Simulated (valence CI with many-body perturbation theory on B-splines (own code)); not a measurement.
**E1 line list for Fl CIX**

Level of theory: configuration interaction combined with many-body perturbation theory (CI+MBPT): four valence electrons over a frozen Dirac-Fock core [He], a basis of 11 s, 11 p, 9 d, 7 f, 5 g, 2 h, 1 i functions for each j, with the one-electron correlation potential Σ1, the two-electron term Σ2, the three-electron term Σ3, Breit, model QED; selected CI, second order for the rest (own B-spline code, finite nucleus).

The last digits are not significant, and no measured levels were compared; by estimate large intervals hold to a few tenths of a per cent, small ones and those within an open d or f shell to about a per cent. Among the levels kept, up to 320 cm⁻¹ of a level comes from second order outside the variational space, and about a tenth of that is noise between levels of different J, which matters for small intervals. The start configuration was taken from a lighter ion of the sequence.

Lines 201 to 250 of 285 in falling wavelength, among levels below 377920 × 10³ cm⁻¹, chosen from the strongest by gf and those to the six lowest levels. Wavelengths and rates use the calculated energies. Electric multipoles are in the length gauge, E1 and E2 with the static RPA response of the core. Weak lines are less certain than strong ones. Lines between different terms over intervals too small for the method are left out, as are lines whose strength nearly cancels. The highest levels of a list are the least certain.

Levels are named by their leading jj configuration (3d3/2^4 stands for four electrons in 3d with j = 3/2), which in mixed levels can hold well under half, so a name can repeat and another be missing. Letters in brackets count levels of one name in rising energy.

```
λ vac (nm)                        Upper                   Lower   A (s⁻¹)  S (a.u.) with core polarisation  S without
   0.05095       (2s 2p1/2^2 3d5/2) J=2  (2s 2p1/2^2 2p3/2) J=1  8.14e+15                         2.66e-03   2.66e-03
   0.05064       (2s 2p1/2^2 3d5/2) J=3  (2s 2p1/2^2 2p3/2) J=2  9.08e+15                         4.08e-03   4.08e-03
   0.05059       (2s 2p1/2^2 3d5/2) J=2  (2s 2p1/2^2 2p3/2) J=2  8.53e+14                         2.73e-04   2.73e-04
   0.05058       (2s^2 2p1/2 3d5/2) J=3  (2s^2 2p1/2 2p3/2) J=2  9.10e+15                         4.07e-03   4.07e-03
   0.05058       (2s^2 2p1/2 3d5/2) J=2  (2s^2 2p1/2 2p3/2) J=2  9.26e+14                         2.96e-04   2.96e-04
   0.05056       (2s^2 2p1/2 3d5/2) J=2  (2s^2 2p1/2 2p3/2) J=1  8.24e+15                         2.63e-03   2.63e-03
   0.04849          (2p1/2 2p3/2^3) J=1  (2s 2p1/2^2 2p3/2) J=1  1.14e+12                         1.93e-07   1.93e-07
   0.04800             (2s 2p3/2^3) J=1  (2s^2 2p1/2 2p3/2) J=1  1.13e+12                         1.85e-07   1.85e-07
   0.04086          (2s 2p1/2^2 4s) J=1  (2s 2p1/2^2 2p3/2) J=1  1.30e+14                         1.31e-05   1.31e-05
   0.04083          (2s 2p1/2^2 4s) J=0  (2s 2p1/2^2 2p3/2) J=1  7.92e+14                         2.66e-05   2.66e-05
   0.04063          (2s 2p1/2^2 4s) J=1  (2s 2p1/2^2 2p3/2) J=2  6.99e+14                         6.94e-05   6.94e-05
   0.04060          (2s^2 2p1/2 4s) J=1  (2s^2 2p1/2 2p3/2) J=2  6.95e+14                         6.89e-05   6.88e-05
   0.04059          (2s^2 2p1/2 4s) J=0  (2s^2 2p1/2 2p3/2) J=1  8.31e+14                         2.74e-05   2.74e-05
   0.04059          (2s^2 2p1/2 4s) J=1  (2s^2 2p1/2 2p3/2) J=1  1.40e+14                         1.38e-05   1.38e-05
   0.03898       (2s^2 2p1/2 4f5/2) J=2  (2s 2p1/2^2 2p3/2) J=1  9.96e+11                         1.46e-07   1.46e-07
   0.03883       (2s^2 2p3/2 3p1/2) J=2  (2s 2p1/2^2 2p3/2) J=1  2.38e+13                         3.44e-06   3.44e-06
   0.03882       (2s^2 2p3/2 3p1/2) J=1  (2s 2p1/2^2 2p3/2) J=1  8.97e+12                         7.77e-07   7.77e-07
   0.03879       (2s 2p1/2^2 4d3/2) J=1  (2s 2p1/2^2 2p3/2) J=1  3.70e+14                         3.20e-05   3.20e-05
   0.03879       (2s 2p1/2^2 4d3/2) J=2  (2s 2p1/2^2 2p3/2) J=1  3.42e+13                         4.93e-06   4.93e-06
   0.03868  (2s 2p1/2 2p3/2 3s) J=2 [a]  (2s 2p1/2^2 2p3/2) J=1  8.39e+12                         1.20e-06   1.20e-06
   0.03862       (2s^2 2p3/2 3p1/2) J=2  (2s 2p1/2^2 2p3/2) J=2  1.30e+13                         1.85e-06   1.86e-06
   0.03862       (2s^2 2p3/2 3p1/2) J=1  (2s 2p1/2^2 2p3/2) J=2  2.08e+13                         1.77e-06   1.78e-06
   0.03860  (2s 2p1/2 2p3/2 3s) J=1 [a]  (2s 2p1/2^2 2p3/2) J=1  2.08e+12                         1.77e-07   1.77e-07
   0.03858       (2s 2p1/2^2 4d3/2) J=1  (2s 2p1/2^2 2p3/2) J=2  8.25e+13                         7.01e-06   7.02e-06
   0.03858       (2s 2p1/2^2 4d3/2) J=2  (2s 2p1/2^2 2p3/2) J=2  4.56e+14                         6.47e-05   6.47e-05
   0.03857  (2s 2p1/2 2p3/2 3s) J=2 [b]  (2s 2p1/2^2 2p3/2) J=1  5.27e+13                         7.46e-06   7.45e-06
   0.03855       (2s^2 2p1/2 4d3/2) J=2  (2s^2 2p1/2 2p3/2) J=2  4.34e+14                         6.14e-05   6.14e-05
   0.03854       (2s^2 2p1/2 4d3/2) J=2  (2s^2 2p1/2 2p3/2) J=1  4.66e+13                         6.59e-06   6.59e-06
   0.03854       (2s^2 2p1/2 4d3/2) J=1  (2s^2 2p1/2 2p3/2) J=2  8.14e+13                         6.90e-06   6.90e-06
   0.03853       (2s^2 2p1/2 4d3/2) J=1  (2s^2 2p1/2 2p3/2) J=1  4.06e+14                         3.44e-05   3.44e-05
   0.03848  (2s 2p1/2 2p3/2 3s) J=2 [a]  (2s 2p1/2^2 2p3/2) J=2  2.08e+14                         2.93e-05   2.92e-05
   0.03846          (2s^2 2p1/2 3s) J=1      (2s^2 2p1/2^2) J=0  3.38e+14                         2.85e-05   2.84e-05
   0.03844      (2s 2p1/2 2p3/2 3s) J=3  (2s 2p1/2^2 2p3/2) J=2  4.64e+14                         9.11e-05   9.09e-05
   0.03843  (2s 2p1/2 2p3/2 3s) J=1 [b]  (2s 2p1/2^2 2p3/2) J=1  3.09e+14                         2.60e-05   2.59e-05
   0.03843      (2s 2p1/2 2p3/2 3s) J=0  (2s 2p1/2^2 2p3/2) J=1  4.03e+14                         1.13e-05   1.13e-05
   0.03841       (2s 2p1/2^2 4d5/2) J=2  (2s 2p1/2^2 2p3/2) J=1  2.68e+15                         3.74e-04   3.74e-04
   0.03840  (2s 2p1/2 2p3/2 3s) J=1 [a]  (2s 2p1/2^2 2p3/2) J=2  3.74e+14                         3.13e-05   3.13e-05
   0.03840  (2s 2p1/2 2p3/2 3s) J=2 [c]  (2s 2p1/2^2 2p3/2) J=1  2.84e+14                         3.96e-05   3.98e-05
   0.03839  (2s 2p1/2 2p3/2 3s) J=1 [c]  (2s 2p1/2^2 2p3/2) J=1  8.84e+13                         7.40e-06   7.38e-06
   0.03837  (2s 2p1/2 2p3/2 3s) J=2 [b]  (2s 2p1/2^2 2p3/2) J=2  1.76e+14                         2.45e-05   2.44e-05
   0.03822          (2s^2 2p3/2 3s) J=2  (2s^2 2p1/2 2p3/2) J=2  2.96e+14                         4.07e-05   4.06e-05
   0.03821       (2s 2p1/2^2 4d5/2) J=3  (2s 2p1/2^2 2p3/2) J=2  2.93e+15                         5.64e-04   5.64e-04
   0.03821          (2s^2 2p3/2 3s) J=2  (2s^2 2p1/2 2p3/2) J=1  4.95e+14                         6.81e-05   6.80e-05
   0.03820       (2s 2p1/2^2 4d5/2) J=2  (2s 2p1/2^2 2p3/2) J=2  2.03e+14                         2.79e-05   2.79e-05
   0.03819          (2s^2 2p3/2 3s) J=1  (2s^2 2p1/2 2p3/2) J=2  3.85e+14                         3.18e-05   3.17e-05
   0.03819  (2s 2p1/2 2p3/2 3s) J=2 [c]  (2s 2p1/2^2 2p3/2) J=2  7.31e+13                         1.01e-05   1.01e-05
   0.03819  (2s 2p1/2 2p3/2 3s) J=1 [c]  (2s 2p1/2^2 2p3/2) J=2  3.35e+12                         2.76e-07   2.75e-07
   0.03819          (2s^2 2p3/2 3s) J=1  (2s^2 2p1/2 2p3/2) J=1  8.20e+13                         6.76e-06   6.74e-06
   0.03818       (2s^2 2p1/2 4d5/2) J=3  (2s^2 2p1/2 2p3/2) J=2  2.97e+15                         5.70e-04   5.71e-04
   0.03818       (2s^2 2p1/2 4d5/2) J=2  (2s^2 2p1/2 2p3/2) J=2  2.36e+14                         3.23e-05   3.24e-05
```

Timing: the calculation behind this took 3.3 min of wall time on one thread of Intel Xeon Platinum 8375C (Ice Lake). The host was shared, so the time is rough.
